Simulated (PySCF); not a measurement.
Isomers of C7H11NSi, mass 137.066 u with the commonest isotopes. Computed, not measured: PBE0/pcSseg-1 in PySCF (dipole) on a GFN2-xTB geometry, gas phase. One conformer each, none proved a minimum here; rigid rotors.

Question: Order these by rotational constant B, largest first.
A. `[CH2:1]=[N:2][C:3]1=[CH:4][SiH2:5][C@H:6]2[CH2:7][C@@H:8]1[CH2:9]2` with C1–N2–C3–C4 54°
B. `[CH:1]#[C:2][C@@H:3]1[CH2:4][N:5]([CH3:6])[SiH2:7][C:8]1=[CH2:9]` with C2–C3–C4–N5 -158°, C3–C4–N5–C6 -170°, C4–N5–Si7–C8 -16°, N5–Si7–C8–C9 175°
C. `[N:1]#[C:2][C@H:3]1[CH2:4][Si@H:5]([CH:6]2[CH2:7][CH2:8]2)[CH2:9]1` with C4–Si5–C6–C7 -61°
D. `[CH:1]#[C:2][Si@:3]1([CH3:4])[CH2:5][C@@H:6]([N:7]=[CH2:8])[CH2:9]1` with C5–C6–N7–C8 -125°, C2–Si3–C5–C6 -96°, Si3–C5–C6–N7 -134°, C5–C6–C9–Si3 16°, C2–Si3–C9–C6 96°

Answer: A (1164 MHz), B (1094 MHz), D (795.4 MHz), C (695.1 MHz).

Question: Order these by rotational constant A, largest first.
A. `[CH2:1]=[CH:2][CH2:3][Si@H:4]1[CH2:5][C@@H:6]([C:7]#[N:8])[CH2:9]1` with C1–C2–C3–Si4 109°, C2–C3–Si4–C5 -169°, C3–Si4–C5–C6 124°, Si4–C5–C6–C7 -131°, C5–C6–C9–Si4 11°, C3–Si4–C9–C6 -123°
B. `[CH:1]#[C:2][C@H:3]([SiH3:4])/[N:5]=[C:6](/[CH3:7])[CH:8]=[CH2:9]` with C2–C3–N5–C6 -151°, N5–C6–C8–C9 -174°
C. `[N:1]#[C:2][C@H:3]1[CH2:4][Si@H:5]([CH:6]2[CH2:7][CH2:8]2)[CH2:9]1` with C4–Si5–C6–C7 -61°
D. `[CH:1]#[C:2][C@@H:3]1[CH2:4][N:5]([CH3:6])[SiH2:7][C:8]1=[CH2:9]` with C2–C3–C4–N5 -158°, C3–C4–N5–C6 -170°, C4–N5–Si7–C8 -16°, N5–Si7–C8–C9 175°
E. `[CH:1]#[C:2][C@@:3]([CH3:4])([C:5]#[C:6][CH3:7])[NH:8][SiH3:9]` with C2–C3–N8–Si9 78°
F. `[CH2:1]=[N:2][C:3]1=[CH:4][SiH2:5][C@H:6]2[CH2:7][C@@H:8]1[CH2:9]2` with C1–N2–C3–C4 54°

Answer: C (3954 MHz), A (2759 MHz), F (2523 MHz), D (2280 MHz), B (2099 MHz), E (1959 MHz).

Question: Order these by out-of-plane moment Σ m c² = (Ia + Ib − Ic)/2, largest first.
A. `[CH:1]#[C:2][C@@H:3]1[CH2:4][N:5]([CH3:6])[SiH2:7][C:8]1=[CH2:9]` with C2–C3–C4–N5 -158°, C3–C4–N5–C6 -170°, C4–N5–Si7–C8 -16°, N5–Si7–C8–C9 175°
B. `[CH2:1]=[CH:2][CH2:3][Si@H:4]1[CH2:5][C@@H:6]([C:7]#[N:8])[CH2:9]1` with C1–C2–C3–Si4 109°, C2–C3–Si4–C5 -169°, C3–Si4–C5–C6 124°, Si4–C5–C6–C7 -131°, C5–C6–C9–Si4 11°, C3–Si4–C9–C6 -123°
C. `[CH:1]#[C:2][Si@:3]1([CH3:4])[CH2:5][C@@H:6]([N:7]=[CH2:8])[CH2:9]1` with C5–C6–N7–C8 -125°, C2–Si3–C5–C6 -96°, Si3–C5–C6–N7 -134°, C5–C6–C9–Si3 16°, C2–Si3–C9–C6 96°
D. `[CH:1]#[C:2][C@@:3]([CH3:4])([C:5]#[C:6][CH3:7])[NH:8][SiH3:9]` with C2–C3–N8–Si9 78°
E. `[N:1]#[C:2][C@H:3]1[CH2:4][Si@H:5]([CH:6]2[CH2:7][CH2:8]2)[CH2:9]1` with C4–Si5–C6–C7 -61°
F. `[CH:1]#[C:2][C@H:3]([SiH3:4])/[N:5]=[C:6](/[CH3:7])[CH:8]=[CH2:9]` with C2–C3–N5–C6 -151°, N5–C6–C8–C9 -174°
G. `[CH2:1]=[N:2][C:3]1=[CH:4][SiH2:5][C@H:6]2[CH2:7][C@@H:8]1[CH2:9]2` with C1–N2–C3–C4 54°

Answer: D (72.64 u·Å²), F (70.30 u·Å²), E (57.02 u·Å²), B (55.10 u·Å²), C (47.97 u·Å²), G (45.81 u·Å²), A (15.89 u·Å²).

```csv
SMILES,point group,Ia (u·Å²),Ib (u·Å²),Ic (u·Å²),κ,μa (D),μb (D),μc (D)
C=NC1=C[SiH2][C@H]2C[C@@H]1C2,C1,200.33,434.23,542.94,-0.71,0.73,0.13,0.97
C#C[Si@]1(C)C[C@@H](N=C)C1,near Cs,199.94,635.39,739.38,-0.88,0.31,0.83,0.01
N#C[C@H]1C[Si@H](C2CC2)C1,C1,127.82,727.05,740.82,-0.99,5.04,0.10,0.94
C#C[C@H]([SiH3])/N=C(/C)C=C,C1,240.76,633.02,733.17,-0.85,1.75,1.23,0.81
C#C[C@@H]1CN(C)[SiH2]C1=C,C1,221.70,461.93,651.85,-0.58,0.51,0.41,0.05
C#C[C@@](C)(C#CC)N[SiH3],C1,257.94,637.09,749.74,-0.81,1.26,0.00,0.24
C=CC[Si@H]1C[C@@H](C#N)C1,C1,183.19,733.63,806.63,-0.94,3.25,2.69,1.05
```

Time and hardware: 7 timed runs behind this (PBE0/pcSseg-1 NMR shielding; inputs of 20 atoms) took 52 s to 3.1 min of wall time each (median 75 s), on one thread of various Arm Neoverse and Intel Xeon processors. The hosts were shared with other jobs, which can slow a run.
